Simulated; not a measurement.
Lr XLV, 59 electrons, occupied as [Kr] 4d10 4f13. Method: scalar-relativistic Kohn-Sham, LDA (Slater exchange, VWN5 correlation), spin-polarised, spherical densities, finite nucleus; open shells are filled with parallel spins first (spin-orbit coupling, left out, can overturn this in heavy ions); Fermi nuclear charge, rms radius 5.95 fm (estimated from 0.836 A^(1/3) + 0.57 fm); computed with a radial shooting solver on a logarithmic mesh with Libxc functionals.

Unscreened Slater integrals over Kohn-Sham orbitals (eV). They are taken over the spin-up orbitals.

\begin{tabular}{lr}
integral & value \\ \hline
F0(4f,4f) & 89.857 \\
F2(4f,4f) & 47.619 \\
F4(4f,4f) & 31.078 \\
F6(4f,4f) & 22.738 \\
F0(4f,4d) & 85.980 \\
F2(4f,4d) & 42.833 \\
F4(4f,4d) & 27.802 \\
G1(4f,4d) & 44.619 \\
G3(4f,4d) & 30.533 \\
G5(4f,4d) & 22.355 \\
F0(4f,4p) & 86.845 \\
F2(4f,4p) & 43.911 \\
G2(4f,4p) & 35.521 \\
G4(4f,4p) & 25.866 \\
F0(4d,4d) & 83.934 \\
F2(4d,4d) & 42.776 \\
F4(4d,4d) & 29.030 \\
F0(4d,4p) & 84.627 \\
F2(4d,4p) & 43.360 \\
G1(4d,4p) & 54.389 \\
G3(4d,4p) & 34.625 \\
F0(4p,4p) & 85.547 \\
F2(4p,4p) & 44.499 \\
\end{tabular}

Derived for the open shells (J is the average intra-shell exchange parameter used in DFT+U). 4f: F4/F2 = 0.653, F6/F2 = 0.478, J = (286 F2 + 195 F4 + 250 F6)/6435 = 3.942 eV.

The run behind this took 0.26 s (wall time) on one thread (processor not recorded).
